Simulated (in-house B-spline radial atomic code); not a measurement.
Atomic self-consistent-field run: At. Method: Dirac-Kohn-Sham LDA VWN5, spherical fractional occupations, Fermi nucleus of rms radius 5.53912 fm. Calculated with an all-electron radial atomic-structure program (B-spline basis).

Command:
```bash
python run_scf.py task.json out
```
Settings (nuclear radius in fm, mass in u):
```
Z                85
configuration    [Xe] 4f14 5d10 6s2 6p5
hamiltonian      dirac
method           lda,vwn
spin_polarised   False
nucleus          fermi
rms_radius       5.53912
atomic_mass      209.98715
speed_of_light   137.035999084
```

Output (hartree, bohr):
```
 radial grid: 76 intervals, B-splines of order 8, outer radius 50 bohr

 iter        energy (Eh)    residual
    1      -22906.446374    1.06e+00
    2      -22906.801593    1.95e-01
    3      -22907.530922    2.70e-02
    4      -22907.545019    1.36e-02
    5      -22907.545252    2.99e-03
    6      -22907.545383    2.43e-03
    7      -22907.545498    1.38e-04
    8      -22907.545499    4.79e-05
    9      -22907.545499    3.81e-06
   10      -22907.545499    4.39e-08

 total energy                    -22907.54550
 kinetic                           26998.2398
 electron-nucleus                 -58260.3927
 Hartree                            8758.0993
 exchange-correlation               -403.4919

 first-order corrections (not in the total)
   Gaunt                            31.5266
   retardation                      -3.3435
   frequency dependence             -0.6669
   self-energy                      24.2621
   Uehling                          -5.4004
   Wichmann-Kroll                    0.2608
   recoil                            0.0352

 orbital      occ     eigenvalue          <r>       <r^2>       <1/r>       r_max    small
 1s1/2      2.000     -3513.1591    0.0153014 0.000325793     107.055    0.009309  1.06e-01
 2s1/2      2.000      -636.4098    0.0636314  0.00486122     26.6492      0.0546  2.46e-02
 2p1/2      2.000      -612.5429     0.051977  0.00339711     26.6252     0.03965  2.47e-02
 2p3/2      4.000      -517.1061    0.0612708  0.00457288     20.7977     0.04772  2.15e-02
 3s1/2      2.000      -155.2379     0.165447   0.0314647     9.75743      0.1537  8.33e-03
 3p1/2      2.000      -144.3187     0.156007   0.0284623     9.67639      0.1428  8.29e-03
 3p3/2      4.000      -122.8093     0.172902   0.0347288      8.1452      0.1591  7.35e-03
 3d3/2      4.000      -104.8325       0.1498   0.0263378     8.04953       0.123  7.24e-03
 3d5/2      6.000      -100.3050     0.154884   0.0280266     7.71742      0.1274  7.00e-03
 4s1/2      2.000       -36.5205     0.363427    0.149264     4.16188      0.3442  2.92e-03
 4p1/2      2.000       -31.7154     0.363374    0.150426      4.0557      0.3409  2.83e-03
 4p3/2      4.000       -26.3343     0.398638    0.180604     3.52348      0.3735  2.46e-03
 4d3/2      4.000       -18.4943     0.400205    0.184911     3.33427      0.3632  2.26e-03
 4d5/2      6.000       -17.4905     0.411276    0.195047     3.21724       0.373  2.17e-03
 5s1/2      2.000        -6.8262     0.788978    0.697094     1.77358      0.7366  8.41e-04
 5p1/2      2.000        -5.1008     0.833965    0.783026     1.65635      0.7666  7.52e-04
 5p3/2      4.000        -3.9957     0.920572    0.954268     1.46008      0.8417  6.33e-04
 4f5/2      6.000        -7.2619     0.414968      0.2045     2.90574      0.3249  1.81e-03
 4f7/2      8.000        -7.0231     0.420877    0.210263     2.86151      0.3294  1.78e-03
 5d3/2      4.000        -1.5380      1.10323     1.39806     1.19733      0.9503  4.43e-04
 5d5/2      6.000        -1.3933      1.14099     1.49682     1.15284      0.9788  4.16e-04
 6s1/2      2.000        -0.7165      1.95308     4.30307    0.666687       1.712  1.51e-04
 6p1/2      1.667        -0.3340      2.36692     6.42381    0.545822       1.973  1.01e-04
 6p3/2      3.333        -0.2229      2.75247     8.73217    0.463909       2.254  7.34e-05
```

Cost of the run: 3.5 s on 1 thread of Arm Neoverse V1, on a shared host.

For the Dirac Hamiltonian the kinetic term is c α·p + (β - 1)c².
